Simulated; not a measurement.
All-electron atom: Os IV in [Kr] 4d10 4f14 5s2 5p5 5d5 6p1 (not the ground configuration). Method: Dirac Kohn-Sham, PBE, spin-unpolarised, spherical densities, finite nucleus; open shells fill j = l - 1/2 first; Fermi nuclear charge, rms radius 5.4126 fm; computed with a radial shooting solver on a logarithmic mesh with Libxc functionals.

Unscreened Slater integrals over Kohn-Sham orbitals (eV). Large and small components are both included. Empty in this configuration: 6s1/2.

integral           value
F0(6p1/2,6p1/2)   8.9026
F0(6p1/2,5d5/2)   10.582
G3(6p1/2,5d5/2)   1.7147
F0(6p1/2,5d3/2)   10.631
G1(6p1/2,5d3/2)   1.9684
F0(6p1/2,5p3/2)   11.038
G2(6p1/2,5p3/2)  0.78513
F0(6p1/2,6s1/2)   9.4790
G1(6p1/2,6s1/2)   6.3537
F0(5d5/2,5d5/2)   15.690
F2(5d5/2,5d5/2)   8.2522
F4(5d5/2,5d5/2)   5.4969
F0(5d5/2,5d3/2)   15.894
F2(5d5/2,5d3/2)   8.3534
G2(5d5/2,5d3/2)   8.3445
G4(5d5/2,5d3/2)   5.5596
F0(5d5/2,5p3/2)   17.671
F2(5d5/2,5p3/2)   8.8797
G1(5d5/2,5p3/2)   10.754
G3(5d5/2,5p3/2)   6.6772
F0(5d5/2,6s1/2)   11.818
G2(5d5/2,6s1/2)   2.9938
F0(5d3/2,5d3/2)   16.108
F2(5d3/2,5d3/2)   8.4699
F0(5d3/2,5p3/2)   17.982
F2(5d3/2,5p3/2)   9.1407
G1(5d3/2,5p3/2)   11.231
G3(5d3/2,5p3/2)   6.9723
F0(5d3/2,6s1/2)   11.888
G2(5d3/2,6s1/2)   2.8102
F0(5p3/2,5p3/2)   20.844
F2(5p3/2,5p3/2)   11.271
F0(5p3/2,6s1/2)   12.458
G1(5p3/2,6s1/2)   1.1780
F0(6s1/2,6s1/2)   10.240

The calculation behind this took 0.27 s of wall time on one thread (processor not recorded).
